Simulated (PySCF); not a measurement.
## A survey of ³³S NMR shifts

PySCF calculation with shielding tensors at PBE0/pcSseg-1 (GIAO) and coordinates at the GFN2-xTB level; single conformer, isolated molecule, rapidly exchanging positions averaged, no relativistic terms.

Shieldings were converted by a linear fit to measured shifts: ³³S: δ = 158.28 − 0.937σ (rms 33.3 ppm, 20 shifts vs sulfate, solution or neat liquid). A few per cent of atoms miss by over 2 rms, more outside the fitted compound classes.

Question: Give the ³³S shifts of `C=C[C@@]1(S(C)(=O)=O)[SiH2][C@H]1C`, `c1csc(-c2ccoc2)c1`.

Answer: 
| compound | environment | δ (ppm) |
| --- | --- | --- |
| C=C[C@@]1(S(C)(=O)=O)[SiH2][C@H]1C | sulfone sulfur | -21 |
| c1csc(-c2ccoc2)c1 | aromatic ring sulfur | -115 |

Question: Order these by ³³S shift, lowest first.
A. O=S1(=O)CCC(N[SiH3])CC1
B. CCO/C=C/[Si@@H]1OCCS1
C. CS/C=C(\C)C[SiH2]C(=O)O
D. C=C(COC)[SiH2]OC(C)=S
E. c1coc(-c2cccs2)c1

Answer: B (-442 ppm, sulfur bonded to C, Si, in a 5-membered ring), C (-320 ppm, sulfide sulfur), E (-118 ppm, aromatic ring sulfur), A (-40 ppm, sulfone sulfur), D (141 ppm, thione sulfur).

Time and hardware: 7 timed runs behind this (PBE0/pcSseg-1 NMR shielding; inputs of 16 to 23 atoms) took 31 s to 2.1 min of wall time each (median 1.7 min), on one thread of Arm Neoverse N1 or Intel Xeon 6975P-C (where recorded). Some hosts were shared with other jobs.
